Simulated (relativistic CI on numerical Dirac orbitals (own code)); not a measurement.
# One change at a time: Og⁴⁹⁺

Base calculation: Dirac-Coulomb-Breit CI, orbitals from a KLI potential per configuration, model QED, unscaled Slater integrals.

Configuration list (outside the closed core [Kr] 4d10 4f14): 5s2 5p6 5d, 5s2 5p6 5f, 5s2 5p5 5d2, 5s2 5p6 5g, 5s2 5p6 6s, 5s2 5p5 5d 5f, 5s 5p6 5d2, 5s2 5p5 5d 5g, 5s2 5p6 6p, 5s 5p6 5d 5f, 5s2 5p5 5d 6s, 5s2 5p6 6d, 5s 5p6 5d 5g, 5s2 5p6 6f, 5s2 5p5 5d 6p, 5s2 5p6 7s, 5s2 5p6 6g, 5s2 5p6 7p, 5s 5p6 5f 6s, 5s2 5p5 5d 6d, 5p6 5d3, 5p5 5d4, 5p5 5d3 5f, 5p6 5d 5f2, 5p6 5f3, 5p5 5d2 5f2, 5p6 5f2 5g, 5p6 5f2 6s, 5p5 5d 5f3, 5s 5p6 5f2, 5s 5p5 5f3. Double excitations out of closed p, d and f shells are left out; levels of such configurations are missing from the list, as are those of other unlisted configurations, and high levels can miss mixing partners. These lack a partner that the ground configuration has and come out too high: 5s2 5p5 5d 5g, 5s2 5p5 5d 6s, 5s2 5p5 5d 6p, 5s2 5p5 5d 6d, 5s2 5p6 6p.

Variants: (1) QED terms removed; (2) only the first 3 configurations. Shifts of the energy above 5s2 5p6 5d 2D_3/2, in eV, for the lowest level and the first level of each name with at least 55 % of one term (blank where a level changes its place among those of its configuration and J or its character, or is not in the variant):

```
               Level     Base    Δ(1)    Δ(2)
   5s2 5p6 5d 2D_3/2    0.000   0.000   0.000
   5s2 5p6 5d 2D_5/2   57.636  -0.094  -0.024
 5s2 5p5 5d2 4D°_1/2  186.441  +0.695  -1.589
 5s2 5p5 5d2 4G°_9/2  242.030  +0.609  -1.270
5s2 5p5 5d2 2H°_11/2  246.348  +0.609  -1.157
 5s2 5p5 5d2 2G°_9/2  254.048  +0.609  -1.398
 5s2 5p5 5d2 2F°_5/2  262.350  +0.515  -1.358
 5s2 5p5 5d2 2P°_1/2  272.888  +0.613  -1.172
5s2 5p5 5d2 4G°_11/2  299.252  +0.521  -1.195
  5s2 5p6 5f 2F°_5/2  307.221  +0.193  -0.474
   5s2 5p6 6s 2S_1/2  407.838  -1.387        
5s2 5p5 5d 5f 4G_5/2  470.791  +0.757        
  5s2 5p6 6p 2P°_1/2  472.876  -0.496        
5s2 5p5 5d 5f 4D_1/2  482.075  +0.757
```

At this charge energies of transitions that change n are usually good to better than 1 %, and those within a shell (Δn = 0) to a few per cent.

Ionisation energy from the two ground configurations alone: base 2031.17 eV.

LS names give the leading component of a level, which can be under half, so a name can repeat, a term be missing and a line seem to break the LS rules.

Cost: 3 timed runs behind this took 0.24 to 15 s of wall time each, on one thread of Arm Neoverse V1. The hosts were shared, so the times are rough.
